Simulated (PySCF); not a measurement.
C₂H₉InO, neutral, multiplicity 1. Atoms are numbered in the order given.

```xyz
13

In     0.9659     0.0094     0.0000
H      1.1999    -0.8230     1.5158
H      1.1999    -0.8230    -1.5158
H      0.9186     1.7587     0.0000
C     -2.1235     0.0591    -1.1902
O     -1.4214    -0.2627     0.0000
C     -2.1235     0.0591     1.1902
H     -2.3124     1.1457    -1.2586
H     -1.4992    -0.2569    -2.0358
H     -3.0865    -0.4797    -1.2238
H     -3.0865    -0.4797     1.2238
H     -2.3124     1.1457     1.2586
H     -1.4992    -0.2569     2.0358
```
Charge 0, spin multiplicity 1.

Coordinates come from a B3LYP-D3(BJ)/def2-SVP optimisation. The structure was generated by enumeration; whether it is a known compound was not checked. The def2 effective core potentials stand for the cores of In; spin–orbit coupling is left out.

All values below come from TDDFT-CAM-B3LYP/def2-SVPD in PySCF.

Vertical excitations. The molecule is in vacuum. State labels are in the subgroup Cs.

```
state  symmetry  energy (eV)  λ (nm)      f                                                                      main pairs
-----  --------  -----------  ------  -----  ------------------------------------------------------------------------------
S1           A'         5.89     211  0.003                                                                  HOMO→LUMO 94 %
S2           A"         5.99     207  0.003                                                                HOMO−1→LUMO 94 %
S3           A'         7.00     177  0.192                                                                HOMO→LUMO+1 89 %
S4           A"         7.11     174  0.199                                                              HOMO−1→LUMO+1 87 %
S5           A'         7.55     164  0.012                                                                HOMO−2→LUMO 80 %
S6           A"         7.59     163  0.009      HOMO→LUMO+5 32 %, HOMO−1→LUMO+4 27 %, HOMO→LUMO+3 22 %, HOMO−1→LUMO+6 10 %
S7           A'         8.05     154  0.077                                                                HOMO→LUMO+4 83 %
S8           A'         8.17     152  0.013                         HOMO→LUMO+2 53 %, HOMO−2→LUMO+1 17 %, HOMO−1→LUMO+5 8 %
S9           A"         8.18     152  0.132      HOMO−1→LUMO+2 25 %, HOMO−1→LUMO+6 25 %, HOMO→LUMO+5 16 %, HOMO→LUMO+3 13 %
S10          A'         8.25     150  0.069     HOMO−1→LUMO+5 42 %, HOMO−1→LUMO+3 29 %, HOMO→LUMO+6 11 %, HOMO−2→LUMO+1 7 %
T1           A'         5.44     228      0                                                                  HOMO→LUMO 91 %
T2           A"         5.52     225      0                                                                HOMO−1→LUMO 90 %
T3           A'         6.30     197      0                            HOMO→LUMO+1 45 %, HOMO→LUMO+2 14 %, HOMO→LUMO+6 11 %
T4           A"         6.37     195      0  HOMO−1→LUMO+1 46 %, HOMO−1→LUMO+4 14 %, HOMO−1→LUMO+8 10 %, HOMO−1→LUMO+2 10 %
```
Triplets are in the Tamm–Dancoff approximation, which puts them higher than full response would, so one can lie above its singlet here.
